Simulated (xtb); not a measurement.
Se(Cl)(Et) (C₂H₅ClSe), SMILES CC[Se]Cl. All values are semi-empirical tight-binding results from xtb (GFN2-xTB unless named), good for trends rather than for accurate numbers. Geometry optimised at GFN2-xTB. One conformer was computed; it need not be the lowest.

Optimised geometry:

Bonded distances (Å): Se1–Cl2 2.138, Se1–C3 1.976, C3–C4 1.514, C3–H5 1.091, C3–H6 1.091, C4–H7 1.088, C4–H8 1.088, C4–H9 1.088. Bond angles (°): Cl2–Se1–C3 98.3, Se1–C3–C4 112.6, Se1–C3–H5 104.3, Se1–C3–H6 106.7, C4–C3–H5 111.8, C4–C3–H6 111.8, H5–C3–H6 109.2, C3–C4–H7 110.5, C3–C4–H8 110.8, C3–C4–H9 109.9, H7–C4–H8 108.5, H7–C4–H9 108.5, H8–C4–H9 108.7.

Computed properties:
The orbital gap comes out as 2.97 eV and the zero-point energy is 41.0 kcal/mol. The G − E(el) at 298.15 K (modified RRHO) is 21.5 kcal/mol, the static polarisability (D4 model) is 67.3 bohr³ and the solvation energy, GFN2-xTB/ALPB(water) comes out as -0.9 kcal/mol. The solvation energy, GFN2-xTB/ALPB(dmf) is -4.7 kcal/mol.

Computed atomic charges and the Wiberg bond orders between heavy atoms:
charges (e) Se1 -0.07, Cl2 -0.09, C3 -0.02, C4 -0.10, H5 0.06, H6 0.06, H7 0.06, H8 0.05, H9 0.05. Bond orders Se1–Cl2 1.27, Se1–C3 1.01, C3–C4 1.03.
